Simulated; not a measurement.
Values are calculated unless marked as measured or tabulated.
Species: the americium ion Am24+. Configuration: [Xe] 4f14 5d3. Level of theory: scalar-relativistic Kohn-Sham, AM05, spin-polarised, spherical densities, finite nucleus; open shells are filled with parallel spins first (spin-orbit coupling, left out, can overturn this in heavy ions); Fermi nuclear charge, rms radius 5.9048 fm (a radial shooting solver on a logarithmic mesh with Libxc functionals).

X-ray form factor f0, the Fourier transform of the density (f0(0) = 71):

| sin(theta)/lambda (1/angstrom) | f0 (electrons) |
|---|---|
| 0.05 | 70.818 |
| 0.1 | 70.279 |
| 0.15 | 69.397 |
| 0.2 | 68.201 |
| 0.25 | 66.723 |
| 0.3 | 65.006 |
| 0.4 | 61.031 |
| 0.5 | 56.642 |
| 0.6 | 52.168 |
| 0.8 | 43.868 |
| 1 | 37.052 |
| 1.25 | 30.468 |
| 1.5 | 25.398 |
| 2 | 18.463 |

The calculation behind this needed 0.2 s on one thread (processor not recorded).
